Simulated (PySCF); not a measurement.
C6H4Cl, charge +1, singlet, at a GFN2-xTB geometry (a state made from the parent by changing its charge); HF/6-31G, IEF-PCM(dimethylsulfoxide) run with PySCF.

Here is a job for PySCF.
```python
from pyscf import gto, scf, solvent

mol = gto.M(
    atom='''
Cl   -1.21703491    1.77527649    0.11066701
C    -0.25082430    0.36587487    0.02280787
C    -0.86068083   -0.88827118   -0.03036189
C    -0.09295617   -2.06992785   -0.10330304
C     1.18226974   -1.72456489   -0.10750575
C     1.96526375   -0.66118825   -0.06694900
C     1.13988105    0.48100463    0.00497374
H    -1.93676526   -0.99807002   -0.01761204
H    -0.54282170   -3.04781387   -0.14519728
H     3.04036043   -0.59532057   -0.08190807
H     1.63110052    1.44394008    0.04540664
''',
    basis='6-31g',
    charge=1,
    verbose=4,
)

mf = scf.RHF(mol)
mf = mf.PCM()
mf.with_solvent.method = 'IEF-PCM'
mf.with_solvent.eps = 46.826
mf.kernel()
```

Output, abridged:

```
PySCF version 2.14.0

[INPUT] verbose = 4
[INPUT] num. atoms = 11
[INPUT] num. electrons = 56
[INPUT] charge = 1
[INPUT] spin (= nelec alpha-beta = 2S) = 0
[INPUT] symmetry False subgroup None
[INPUT] Mole.unit = angstrom
[INPUT] Symbol           X                Y                Z      unit          X                Y                Z       unit  Magmom
[INPUT]  1 Cl    -1.217034910000   1.775276490000   0.110667010000 AA   -2.299862663935   3.354786361479   0.209130339925 Bohr   0.0
[INPUT]  2 C     -0.250824300000   0.365874870000   0.022807870000 AA   -0.473989232386   0.691403300161   0.043100627785 Bohr   0.0
[INPUT]  3 C     -0.860680830000  -0.888271180000  -0.030361890000 AA   -1.626451049363  -1.678589254544  -0.057375656724 Bohr   0.0
[INPUT]  4 C     -0.092956170000  -2.069927850000  -0.103303040000 AA   -0.175661702889  -3.911596734110  -0.195214453435 Bohr   0.0
[INPUT]  5 C      1.182269740000  -1.724564890000  -0.107505750000 AA    2.234166013961  -3.258955326141  -0.203156424316 Bohr   0.0
[INPUT]  6 C      1.965263750000  -0.661188250000  -0.066949000000 AA    3.713810250036  -1.249464709280  -0.126515274314 Bohr   0.0
[INPUT]  7 C      1.139881050000   0.481004630000   0.004973740000 AA    2.154062999082   0.908967015348   0.009399006415 Bohr   0.0
[INPUT]  8 H     -1.936765260000  -0.998070020000  -0.017612040000 AA   -3.659955908972  -1.886078990939  -0.033281932095 Bohr   0.0
[INPUT]  9 H     -0.542821700000  -3.047813870000  -0.145197280000 AA   -1.025784347471  -5.759533492951  -0.274383093232 Bohr   0.0
[INPUT] 10 H      3.040360430000  -0.595320570000  -0.081908070000 AA    5.745448532665  -1.124992833620  -0.154783819692 Bohr   0.0
[INPUT] 11 H      1.631100520000   1.443940080000   0.045406640000 AA    3.082333264436   2.728651291483   0.085806113837 Bohr   0.0

nuclear repulsion = 308.802033156403
number of shells = 45
number of NR pGTOs = 194
number of NR cGTOs = 75
basis = 6-31g
ecp = {}

******** <class 'pyscf.solvent._attach_solvent.PCMRHF'> ********
method = PCMRHF
initial guess = minao
damping factor = 0
level_shift factor = 0
DIIS = <class 'pyscf.scf.diis.CDIIS'>
diis_start_cycle = 1
diis_space = 8
diis_damp = 0
SCF conv_tol = 1e-09
SCF conv_tol_grad = None
SCF max_cycles = 50
direct_scf = True
direct_scf_tol = 1e-13
******** <class 'pyscf.solvent.pcm.PCM'> (In testing) ********

WARN: PCM is an experimental feature. It is still in testing.
Features and APIs may be changed in the future.

lebedev_order = 29 (302 grids per sphere)
eps = 46.826
frozen = False
Set gradient conv threshold to 3.16228e-05
Initial guess from minao.
PCM E_diel = -0.000225389567955767
Solvent Energy = -0.000225389567955767
init E= -691.108017068333
  HOMO = -0.213578595595262  LUMO = -0.0706499106960496  gap/eV = 3.88929
PCM E_diel = -0.109122087725245
Solvent Energy = -0.109122087725245
cycle= 1 E= -688.475062669393  delta_E= 2.63  |g|= 0.611  |ddm|= 3.47
  HOMO = -0.445136450132132  LUMO = -0.143229798424309  gap/eV = 8.21530
PCM E_diel = -0.0971712202932069
Solvent Energy = -0.0971712202932069
cycle= 2 E= -688.605572641815  delta_E= -0.131  |g|= 0.22  |ddm|= 1.46
  HOMO = -0.405898430146221  LUMO = -0.0423506257113555  gap/eV = 9.89264
PCM E_diel = -0.0983719049124079
Solvent Energy = -0.0983719049124079
cycle= 3 E= -688.620694054666  delta_E= -0.0151  |g|= 0.0593  |ddm|= 0.464
  HOMO = -0.406679491700516  LUMO = -0.0339280905487298  gap/eV = 10.14308
PCM E_diel = -0.0981926963015437
Solvent Energy = -0.0981926963015437
cycle= 4 E= -688.622689702383  delta_E= -0.002  |g|= 0.0215  |ddm|= 0.171
  HOMO = -0.407114262966703  LUMO = -0.0358922055062458  gap/eV = 10.10147
PCM E_diel = -0.0979645260470175
Solvent Energy = -0.0979645260470175
cycle= 5 E= -688.622946443074  delta_E= -0.000257  |g|= 0.00726  |ddm|= 0.0467
  HOMO = -0.407826992252645  LUMO = -0.0341458237878978  gap/eV = 10.16838
PCM E_diel = -0.0979809048786285
Solvent Energy = -0.0979809048786285
cycle= 6 E= -688.623001902375  delta_E= -5.55e-05  |g|= 0.00245  |ddm|= 0.0201
  HOMO = -0.407529422674149  LUMO = -0.033998511808234  gap/eV = 10.16429
PCM E_diel = -0.0979356268874658
Solvent Energy = -0.0979356268874658
cycle= 7 E= -688.623008190678  delta_E= -6.29e-06  |g|= 0.000988  |ddm|= 0.00639
  HOMO = -0.407592294752202  LUMO = -0.0337630317014348  gap/eV = 10.17241
PCM E_diel = -0.097933442496505
Solvent Energy = -0.097933442496505
cycle= 8 E= -688.623009270194  delta_E= -1.08e-06  |g|= 0.000448  |ddm|= 0.0027
  HOMO = -0.407621967443496  LUMO = -0.033772840088983  gap/eV = 10.17295
PCM E_diel = -0.0979309465230084
Solvent Energy = -0.0979309465230084
cycle= 9 E= -688.623009490139  delta_E= -2.2e-07  |g|= 0.00019  |ddm|= 0.00117
  HOMO = -0.407613848089529  LUMO = -0.0337560868700315  gap/eV = 10.17319
PCM E_diel = -0.0979306938329597
Solvent Energy = -0.0979306938329597
cycle= 10 E= -688.623009547494  delta_E= -5.74e-08  |g|= 6.44e-05  |ddm|= 0.000742
  HOMO = -0.407618432004697  LUMO = -0.0337612897849797  gap/eV = 10.17317
PCM E_diel = -0.0979308252027623
Solvent Energy = -0.0979308252027623
cycle= 11 E= -688.623009552368  delta_E= -4.87e-09  |g|= 8.66e-06  |ddm|= 0.000267
  HOMO = -0.407617048602982  LUMO = -0.0337599292377537  gap/eV = 10.17317
PCM E_diel = -0.0979308044353649
Solvent Energy = -0.0979308044353649
cycle= 12 E= -688.623009552412  delta_E= -4.43e-11  |g|= 2.9e-06  |ddm|= 2.47e-05
  HOMO = -0.407617308358054  LUMO = -0.0337604083414267  gap/eV = 10.17316
PCM E_diel = -0.0979307562036947
Solvent Energy = -0.0979307562036947
Extra cycle  E= -688.623009552418  delta_E= -5.68e-12  |g|= 1.18e-06  |ddm|= 5.91e-06
converged SCF energy = -688.623009552418
```
